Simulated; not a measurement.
Reactions of CH$_{7}$BrSi$_{2}$ (`C[SiH2][SiH2]Br`).

Gas-phase electronic energies from the program, PBE0-D4/def2-TZVP geometries. CBS: MP2 limit from def2 TZ/QZ plus the TZ coupled-cluster correction, frozen cores. This one scheme is used for every species. DFT in def2-TZVPP. B3LYP here is the variant with VWN-RPA as its local correlation; programs differ in this. For Br outer-core shells are correlated without core-valence functions, which leaves a few kJ/mol of doubt a bond. Scalar relativity is left out up to krypton. Each species was taken in one conformer, which may not be the lowest.

| reaction | B3LYP-D4 (eV) | PBE-D4 (eV) | ωB97X-V (eV) | ωB97M-V (eV) | CCSD(T)/CBS(def2) (eV) |
| --- | --- | --- | --- | --- | --- |
| `C[SiH2][SiH2]Br` + HCl → `C[SiH2][SiH2]Cl` + HBr | -0.01 | 0.01 | 0.00 | 0.00 | 0.03 |
| `C[SiH2][SiH2]Br` + `CBN` → `CBN[SiH2]C` + `[SiH3]Br` | -0.39 | -0.20 | -0.39 | -0.45 | -0.42 |
| `C[SiH2][SiH2]Br` + `[SiH3]C1CC1` → `C[SiH2]C1CC1` + `[SiH3][SiH2]Br` | 0.00 | 0.00 | -0.01 | -0.01 | -0.01 |
| `C[SiH2][SiH2]Br` + `BS` → `BS[SiH2][SiH2]C` + HBr | 0.43 | 0.39 | 0.45 | 0.45 | 0.44 |
| `C[SiH2][SiH2]Br` + `C=C=CC` → `CC=C=CC` + `[SiH3][SiH2]Br` | 0.36 | 0.35 | 0.35 | 0.38 | 0.36 |
| `C[SiH2][SiH2]Br` + `C#CO` → `C#CO[SiH2]Br` + `C[SiH3]` | -0.92 | -0.69 | -0.90 | -0.95 | -0.94 |
| `C[SiH2][SiH2]Br` + `BSC(F)[SiH3]` → `BS[SiH2][SiH2]C` + `FC([SiH3])Br` | 0.50 | 0.47 | 0.53 | 0.53 | 0.52 |
| `C[SiH2][SiH2]Br` + `N=CF` → `C[SiH2]/N=C/F` + `[SiH3]Br` | -0.53 | -0.36 | -0.52 | -0.58 | -0.53 |
| `C[SiH2][SiH2]Br` + `CC[SiH2]O` → `CC[SiH2]Br` + `C[SiH2][SiH2]O` | 0.09 | 0.08 | 0.09 | 0.10 | 0.10 |
| `C[SiH2][SiH2]Br` + `[BH2][AlH][O][SiH3]` → `[BH2][AlH][O][SiH2]C` + `[SiH3][SiH2]Br` | -0.06 | -0.07 | -0.07 | -0.07 | -0.06 |

Largest T1 diagnostic: 0.015, for `BS`.

Wall times of runs on species here (2 to 15 atoms): PBE-D4/def2-TZVPP single point (26 runs), 0.25 to 6.5 s each; B3LYP-D4/def2-TZVPP single point (26 runs), 0.25 to 14 s each; wB97X-V/def2-TZVPP single point (26 runs), 0.6 to 19 s each; wB97M-V/def2-TZVPP single point (26 runs), 0.8 to 27 s each; PBE0-D4/def2-TZVP relaxation (26 runs), 0.65 to 81 s each; PBE0-D4/def2-TZVP vibrational analysis (21 runs), 1.5 s to 7.8 min each. They ran on 2 to 4 threads of various AMD EPYC, Arm Neoverse and Intel Xeon processors (where recorded). Some hosts were shared, and the program was a development build.
